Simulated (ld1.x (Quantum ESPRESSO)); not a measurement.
# Wu–Cohen TM dataset for selenium, scalar-relativistic all-electron reference.

ld1.x (Quantum ESPRESSO) 7.5 input, shortened:

```
&input
   title='Se', zed=34., rel=1, dft='WC', iswitch=3,
   config='[Ar] 3d10 4s2 4p3.75 4f-2'
 /
 &inputp
   pseudotype=2, tm=.true., lloc=2,
   nlcc=.true., new_core_ps=.true., rcore=0.70
 /
4
4S  1  0   2.00   0.00  1.20  1.20  0.0
4P  2  1   3.75   0.00  1.95  1.95  0.0
4F  4  3  -2.00  -0.20  1.70  1.70  0.0
3D  3  2  10.00   0.00  0.70  0.70  0.0
 &test
   configts(1)='3d10 4s2 4p3.75'
 /
```

All-electron outer shells of the reference configuration (Wu–Cohen, scalar-relativistic, ld1.x):

```tsv
shell	level (eV)	outermost node (bohr)	outermost maximum (bohr)
3s	-215.64	0.24	0.50
3p	-155.28	0.21	0.50
3d	-55.56	–	0.45
4s	-19.58	0.70	1.51
4p	-8.61	0.74	1.80
```

What the tests gave:

```
Cutoffs needed      : over 300 Ry and over 300 Ry (the cutoffs (Ry, on a coarse ladder) from which the occupation-weighted sum of valence levels, in a spherical-Bessel basis at the reference potential, stays within 10 and 1 mRy of its value at 400 Ry)
Ghost test          : ghost states, extra bound levels that the all-electron valence spectrum of the same l lacks: s at -747.2 eV, p at -414.4 eV; a true bound ghost makes a file unfit for plane-wave use (spherical-Bessel basis up to 400 Ry, 20 bohr box)
Configuration tests : 1 of 7 tests not solved or not reliable; not counted: 3d9 4s2 4p4 (solver errors, printed error -3418 eV)
```

Generation and tests took about 2.8 s on one core of a shared server CPU.
